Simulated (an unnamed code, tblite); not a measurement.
Species of one formula, C10H14F2MnO4⁻ (quintet), each relaxed with PBE-D4/def2-SVP in the unnamed code.

The xTB rows come from tblite. Correlated methods freeze 21 core orbitals; core or outer-core shells of Mn are correlated, in sets that lack core-valence functions. Single mean-field runs in def2-TZVP are fitted with def2-universal-jkfit.

Run but left out: HF/STO-3G (A: ⟨S²⟩ 6.50, where a pure state has 6.00).

A: At PBE-D4/def2-SVP the highest occupied level of the charge -1 quintet lies above zero (up to 0.02 eV). It is a level of α spin, whose loss leaves a quartet; that state wasn't run at this geometry and level. The electron is either unbound and held by the finite basis, or the level is raised by self-interaction error. B: At PBE-D4/def2-SVP the highest occupied level of the charge -1 quintet lies above zero (up to 0.06 eV). It is a level of α spin, whose loss leaves a quartet; that state wasn't run at this geometry and level. The electron is either unbound and held by the finite basis, or the level is raised by self-interaction error.

Other spin states weren't relaxed.

A: cis-[MnF2(acac)2]- (C10H14F2MnO4⁻)

B: trans-[MnF2(acac)2]- (C10H14F2MnO4⁻)

Question: Estimate their order by electronic energy at PBE-QIDH/def2-TZVP, counted from the lowest.

Answer: B (0.00) < A (0.03), in eV.

Question: Do the other levels pick the same lowest one?

Answer: Not GFN1-xTB. Energies above each level's lowest (eV):

```
              level     A     B
           GFN1-xTB  0.00  0.08
           GFN2-xTB  0.05  0.00
        HF/def2-SVP  0.09  0.00
    PBE-D4/def2-SVP  0.04  0.00
   PBE-D4/def2-TZVP  0.01  0.00
r2SCAN-D4/def2-TZVP  0.05  0.00
   PBE0-D4/def2-SVP  0.04  0.00
  PBE0-D4/def2-TZVP  0.01  0.00
 PBE-QIDH/def2-TZVP  0.03  0.00
   RPA@PBE/def2-SVP  0.04  0.00
       MP2/def2-SVP  0.06  0.00
```
Point groups (tolerance 0.1 Å): A not assigned, B not assigned. A and B have the same bonds, so they are conformers or stereoisomers.

Run times (inputs of 31 atoms), wall time on AMD EPYC 7R13: PBE0-D4/def2-TZVP single point in the unnamed code (2 runs), 9 to 15 s each on one NVIDIA H100 GPU, with 2 threads. The hosts and some GPUs were shared, and the unnamed code was a development build.
